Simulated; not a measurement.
Relaxation of [HfCl4]+ (intended: bonds Hf1–Cl2, Hf1–Cl3, Hf1–Cl4, Hf1–Cl5; every atom displaced at random, sigma 0.10 A). Method: PBE0/def2-TZVP with def2 ECPs, unrestricted.

Input:
```yaml
crystal:
  periodic: [false, false, false]
  atoms:
    - { symbol: Hf, position_ang: [-0.051, 0.0129, -0.1372] }
    - { symbol: Cl, position_ang: [1.8758, -0.7034, -1.1064] }
    - { symbol: Cl, position_ang: [0.6267, 0.5165, 2.1068] }
    - { symbol: Cl, position_ang: [-1.0742, 1.9415, -0.8552] }
    - { symbol: Cl, position_ang: [-1.3773, -1.7674, -0.0079] }
basis:
  gaussian: { orbitals: def2-TZVP }
hamiltonian:
  xc: pbe0
total_charge: 1
magnetization:
  spin_polarized: true
  initial_magnetization: 1
relax:
  f_tol: 0.004
  max_steps: 150
  escape_saddle: false
```

Output:

```
[...]
integrals: 0.15 GiB planned
1465 factors; their error is unknown
mean field: 1.95 GiB planned
mean field evaluation 1: about -51377.2080 eV, gradient 2.2e1 eV
mean field evaluation 2: about -51373.2875 eV, gradient 3.4e1 eV
mean field evaluation 4: about -51379.3920 eV, gradient 2.8e0 eV
mean field evaluation 8: about -51379.4439 eV, gradient 1.7e-1 eV
mean field evaluation 16: about -51379.6037 eV, gradient 2.8e-2 eV
mean field evaluation 32: about -51379.6041 eV, gradient 1.0e-3 eV
mean field evaluation 64: about -51379.5440 eV, gradient 5.5e-1 eV
mean field -51379.60407371 eV, -1888.1656233622 hartree, gradient 3.5e-7 eV, S^2 0.761295; 8 other end points of the search recorded, 0 dependent functions left out
the calculation of the forces begins
reference -51379.60410757 eV, -1888.1656246066 hartree; 40, 39 occupied and 148, 149 virtual orbitals, 1465 factors
relax step   1: F+E_penalty+E_count = -51379.60407371 eV  Δ(F+E_penalty+E_count) = +0.000e0 eV  max|allowed force component| = 8.565e-1 eV/Å  Δτ_max = 0.0000 Å  (318 SCF iters, accepted)
these checks for a lower state are left out or cut short: starts, cluster_reference, orbital_swaps, neighbouring_geometries, increment
integrals: 0.15 GiB planned
1465 factors; their error is unknown
mean field: 1.97 GiB planned
mean field evaluation 96: about -51379.6881 eV, gradient 2.3e-5 eV
mean field -51379.68812159 eV, -1888.1687120651 hartree, gradient 6.1e-6 eV, S^2 0.762658; 0 other end points of the search recorded, 0 dependent functions left out
the calculation of the forces begins
reference -51379.68815558 eV, -1888.1687133139 hartree; 40, 39 occupied and 148, 149 virtual orbitals, 1465 factors
relax step   2: F+E_penalty+E_count = -51379.68812159 eV  Δ(F+E_penalty+E_count) = -8.405e-2 eV  max|allowed force component| = 3.685e-1 eV/Å  Δτ_max = 0.1435 Å  (84 SCF iters, accepted)
these checks for a lower state are left out or cut short: starts, cluster_reference, orbital_swaps, neighbouring_geometries, increment
integrals: 0.15 GiB planned
1465 factors; their error is unknown
mean field: 1.97 GiB planned
mean field -51379.71001430 eV, -1888.1695166073 hartree, gradient 7.8e-6 eV, S^2 0.762687; 0 other end points of the search recorded, 0 dependent functions left out
the calculation of the forces begins
reference -51379.71004822 eV, -1888.1695178538 hartree; 40, 39 occupied and 148, 149 virtual orbitals, 1465 factors
relax step   3: F+E_penalty+E_count = -51379.71001430 eV  Δ(F+E_penalty+E_count) = -2.189e-2 eV  max|allowed force component| = 1.641e-1 eV/Å  Δτ_max = 0.0532 Å  (80 SCF iters, accepted)
these checks for a lower state are left out or cut short: starts, cluster_reference, orbital_swaps, neighbouring_geometries, increment
integrals: 0.15 GiB planned
1465 factors; their error is unknown
mean field: 1.97 GiB planned
mean field evaluation 128: about -51379.7197 eV, gradient 9.0e-6 eV
mean field -51379.71968390 eV, -1888.1698719583 hartree, gradient 3.8e-7 eV, S^2 0.762714; 0 other end points of the search recorded, 0 dependent functions left out
the calculation of the forces begins
reference -51379.71971776 eV, -1888.1698732027 hartree; 40, 39 occupied and 148, 149 virtual orbitals, 1465 factors
relax step   4: F+E_penalty+E_count = -51379.71968390 eV  Δ(F+E_penalty+E_count) = -9.670e-3 eV  max|allowed force component| = 3.109e-1 eV/Å  Δτ_max = 0.0504 Å  (129 SCF iters, accepted)
these checks for a lower state are left out or cut short: starts, cluster_reference, orbital_swaps, neighbouring_geometries, increment
integrals: 0.15 GiB planned
1465 factors; their error is unknown
mean field: 1.97 GiB planned
mean field -51379.77281318 eV, -1888.1718244235 hartree, gradient 1.4e-5 eV, S^2 0.762420; 0 other end points of the search recorded, 0 dependent functions left out
the calculation of the forces begins
reference -51379.77284694 eV, -1888.1718256642 hartree; 40, 39 occupied and 148, 149 virtual orbitals, 1465 factors
relax step   5: F+E_penalty+E_count = -51379.77281318 eV  Δ(F+E_penalty+E_count) = -5.313e-2 eV  max|allowed force component| = 6.881e-1 eV/Å  Δτ_max = 0.1182 Å  (90 SCF iters, accepted)
these checks for a lower state are left out or cut short: starts, cluster_reference, orbital_swaps, neighbouring_geometries, increment
integrals: 0.15 GiB planned
1465 factors; their error is unknown
mean field: 1.97 GiB planned
mean field -51379.91109404 eV, -1888.1769061514 hartree, gradient 1.9e-5 eV, S^2 0.761130; 0 other end points of the search recorded, 0 dependent functions left out
the calculation of the forces begins
reference -51379.91112772 eV, -1888.1769073892 hartree; 40, 39 occupied and 148, 149 virtual orbitals, 1465 factors
relax step   6: F+E_penalty+E_count = -51379.91109404 eV  Δ(F+E_penalty+E_count) = -1.383e-1 eV  max|allowed force component| = 3.843e-1 eV/Å  Δτ_max = 0.1950 Å  (61 SCF iters, accepted)
these checks for a lower state are left out or cut short: starts, cluster_reference, orbital_swaps, neighbouring_geometries, increment
integrals: 0.15 GiB planned
1465 factors; their error is unknown
mean field: 1.98 GiB planned
mean field evaluation 160: about -51379.9610 eV, gradient 2.5e-4 eV
mean field -51379.96100917 eV, -1888.1787404987 hartree, gradient 2.7e-5 eV, S^2 0.758708; 0 other end points of the search recorded, 0 dependent functions left out
the calculation of the forces begins
reference -51379.96104288 eV, -1888.1787417374 hartree; 40, 39 occupied and 148, 149 virtual orbitals, 1465 factors
relax step   7: F+E_penalty+E_count = -51379.96100917 eV  Δ(F+E_penalty+E_count) = -4.992e-2 eV  max|allowed force component| = 2.118e-1 eV/Å  Δτ_max = 0.1950 Å  (44 SCF iters, accepted)
these checks for a lower state are left out or cut short: starts, cluster_reference, orbital_swaps, neighbouring_geometries, increment
integrals: 0.15 GiB planned
1465 factors; their error is unknown
mean field: 1.98 GiB planned
mean field -51379.97057904 eV, -1888.1790921848 hartree, gradient 2.0e-5 eV, S^2 0.759381; 0 other end points of the search recorded, 0 dependent functions left out
the calculation of the forces begins
reference -51379.97061274 eV, -1888.1790934231 hartree; 40, 39 occupied and 148, 149 virtual orbitals, 1465 factors
relax step   8: F+E_penalty+E_count = -51379.97057904 eV  Δ(F+E_penalty+E_count) = -9.570e-3 eV  max|allowed force component| = 4.537e-2 eV/Å  Δτ_max = 0.0506 Å  (43 SCF iters, accepted)
these checks for a lower state are left out or cut short: starts, cluster_reference, orbital_swaps, neighbouring_geometries, increment
integrals: 0.15 GiB planned
1465 factors; their error is unknown
mean field: 1.98 GiB planned
mean field -51379.97084076 eV, -1888.1791018030 hartree, gradient 6.0e-5 eV, S^2 0.759313; 0 other end points of the search recorded, 0 dependent functions left out
the calculation of the forces begins
reference -51379.97087446 eV, -1888.1791030415 hartree; 40, 39 occupied and 148, 149 virtual orbitals, 1465 factors
relax step   9: F+E_penalty+E_count = -51379.97084076 eV  Δ(F+E_penalty+E_count) = -2.617e-4 eV  max|allowed force component| = 1.126e-2 eV/Å  Δτ_max = 0.0062 Å  (38 SCF iters, accepted)
these checks for a lower state are left out or cut short: starts, cluster_reference, orbital_swaps, neighbouring_geometries, increment
integrals: 0.15 GiB planned
1465 factors; their error is unknown
mean field: 1.98 GiB planned
mean field -51379.97089571 eV, -1888.1791038221 hartree, gradient 6.0e-5 eV, S^2 0.759310; 0 other end points of the search recorded, 0 dependent functions left out
the calculation of the forces begins
reference -51379.97092941 eV, -1888.1791050607 hartree; 40, 39 occupied and 148, 149 virtual orbitals, 1465 factors
relax step  10: F+E_penalty+E_count = -51379.97089571 eV  Δ(F+E_penalty+E_count) = -5.494e-5 eV  max|allowed force component| = 1.314e-3 eV/Å  Δτ_max = 0.0067 Å  (40 SCF iters, accepted)
integrals: 0.15 GiB planned
1465 factors; their error is unknown
mean field: 1.98 GiB planned
mean field evaluation 192: about -51379.9709 eV, gradient 2.0e-2 eV
mean field -51379.97089571 eV, -1888.1791038221 hartree, gradient 6.0e-5 eV, S^2 0.759310; 3 other end points of the search recorded, 0 dependent functions left out
the calculation of the forces begins
reference -51379.97092941 eV, -1888.1791050607 hartree; 40, 39 occupied and 148, 149 virtual orbitals, 1465 factors
Total energy: -51379.97092941 eV, -1888.1791050607 hartree
Atom 0 at    -0.281659     0.007772    -0.107372 Å, force    -0.001294     0.001314    -0.000291 eV/Å
Atom 1 at     2.021004    -0.423757    -0.647968 Å, force     0.000136    -0.000323    -0.000220 eV/Å
Atom 2 at     1.106364     0.332391     1.828412 Å, force     0.000603    -0.000027     0.000743 eV/Å
Atom 3 at    -1.188849     1.882916    -1.012624 Å, force     0.000287    -0.000759     0.000012 eV/Å
Atom 4 at    -1.656860    -1.799222    -0.060348 Å, force     0.000268    -0.000206    -0.000244 eV/Å
Dipole moment:     0.285393    -0.008805     0.106485 e Å
```

Vibrations at the relaxed geometry, end of the output:

```
integrals: 0.15 GiB planned
1465 factors; their error is unknown
mean field: 1.98 GiB planned
mean field -51379.97098827 eV, -1888.1791072237 hartree, gradient 2.6e-6 eV, S^2 0.759309; 0 other end points of the search recorded, 0 dependent functions left out
the calculation of the forces begins
reference -51379.97102191 eV, -1888.1791084602 hartree; 40, 39 occupied and 148, 149 virtual orbitals, 1465 factors
Total energy: -51379.97102164 eV, -1888.1791084500 hartree
Atom 0 at    -0.281659     0.007772    -0.107372 Å, force    -0.001411     0.001350    -0.000281 eV/Å
Atom 1 at     2.021003    -0.423757    -0.647968 Å, force     0.000358    -0.000489    -0.000264 eV/Å
Atom 2 at     1.106364     0.332391     1.828412 Å, force     0.000944     0.000069     0.001109 eV/Å
Atom 3 at    -1.188849     1.882916    -1.012624 Å, force    -0.000045    -0.000984    -0.000055 eV/Å
Atom 4 at    -1.656860    -1.799222    -0.060348 Å, force     0.000154     0.000054    -0.000509 eV/Å
Dipole moment:     0.285393    -0.008806     0.106481 e Å
Vibrations: 50.91 76.89 79.01 97.54 153.72 279.83 358.46 428.19 439.04 cm⁻¹, zero-point energy 0.121727 eV
```

Outcome: the intended bonds are there; minimum. Spin–orbit coupling is left out, which matters for heavy atoms. The multiplicity was held at 2; other spin states were not compared, and one may lie lower. <S²> = 0.76. Bonds are judged by distance (1.2 times the sum of covalent radii, 1.32 for bridging hydrogen, 1.5 where pieces are held stiffly; atoms across a flat four-ring of two O, N, S or halogen bridges, and doubly bridged s-block atoms, are not joined).
